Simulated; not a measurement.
Ru(C5H4SiH3)2 (C₁₀H₁₄RuSi₂) was relaxed with PBE-D4 (def2-SVP) in these states: neutral singlet, neutral triplet. The geometries follow in no particular order.

In the def2 sets Ru takes a core potential; there is no spin–orbit coupling.

A:

| atom | x (Å) | y (Å) | z (Å) |
| --- | --- | --- | --- |
| Ru1 | 0.033 | -0.006 | 0.049 |
| C2 | -1.716 | -0.881 | 1.012 |
| Si3 | -2.982 | 0.220 | 1.842 |
| C4 | -1.687 | -1.267 | -0.387 |
| C5 | -0.484 | -2.017 | -0.633 |
| C6 | 0.246 | -2.108 | 0.606 |
| C7 | -0.508 | -1.413 | 1.616 |
| H8 | -2.321 | 0.996 | 2.948 |
| H9 | -4.121 | -0.568 | 2.442 |
| H10 | -3.560 | 1.174 | 0.832 |
| H11 | -2.454 | -1.024 | -1.133 |
| H12 | -0.180 | -2.449 | -1.595 |
| H13 | 1.203 | -2.622 | 0.755 |
| H14 | -0.218 | -1.302 | 2.668 |
| C15 | 1.685 | 0.887 | -1.059 |
| Si16 | 2.807 | -0.188 | -2.103 |
| C17 | 0.435 | 1.495 | -1.475 |
| C18 | -0.168 | 2.136 | -0.336 |
| C19 | 0.698 | 1.935 | 0.798 |
| C20 | 1.835 | 1.171 | 0.357 |
| H21 | 3.474 | -1.213 | -1.227 |
| H22 | 3.886 | 0.611 | -2.791 |
| H23 | 1.996 | -0.882 | -3.164 |
| H24 | 0.018 | 1.468 | -2.490 |
| H25 | -1.118 | 2.685 | -0.334 |
| H26 | 0.525 | 2.307 | 1.815 |
| H27 | 2.676 | 0.853 | 0.987 |

B:

```xyz
27

Ru   -0.001   -0.001   -0.002
C    -1.894    1.617   -0.387
Si   -3.661    1.451    0.189
C    -0.777    2.138    0.361
C     0.416    2.122   -0.458
C     0.082    1.439   -1.676
C    -1.309    1.051   -1.577
H    -4.276    0.205   -0.394
H    -4.514    2.620   -0.236
H    -3.707    1.379    1.693
H    -0.842    2.599    1.356
H     1.377    2.587   -0.203
H     0.734    1.275   -2.543
H    -1.863    0.515   -2.361
C     1.894   -1.615    0.390
Si    3.663   -1.445   -0.179
C     1.303   -1.055    1.579
C    -0.087   -1.446    1.670
C    -0.415   -2.125    0.448
C     0.782   -2.135   -0.366
H     3.714   -1.350   -1.682
H     4.511   -2.625    0.228
H     4.281   -0.212    0.425
H     1.852   -0.520    2.367
H    -0.744   -1.285    2.534
H    -1.373   -2.591    0.186
H     0.853   -2.593   -1.362
```

Problem. Judge from the bond lengths which geometry belongs to which state (an estimate).

Solution. A is the neutral singlet (Ru1–C2 2.180 Å, Ru1–C15 2.180 Å, Ru1–C17 2.176 Å); B is the neutral triplet (Ru1–C2 2.520 Å, Ru1–C15 2.520 Å, Ru1–C17 2.305 Å).

At PBE0-D4/def2-SVP a singlet lies 2.55 eV below the neutral triplet.

Cost: of two timed runs behind this (PBE-D4/def2-SVP relaxation; inputs of 27 atoms), the shorter took 46 s of wall time and the longer 2.7 min, on 4 threads of Arm Neoverse V1. Launch command: `dft run in.yaml --threads 4 --pin off --events-out ev --progress --plain --max-ram 6963MiB`. The hosts were shared, so the times are rough. The program was a development build.
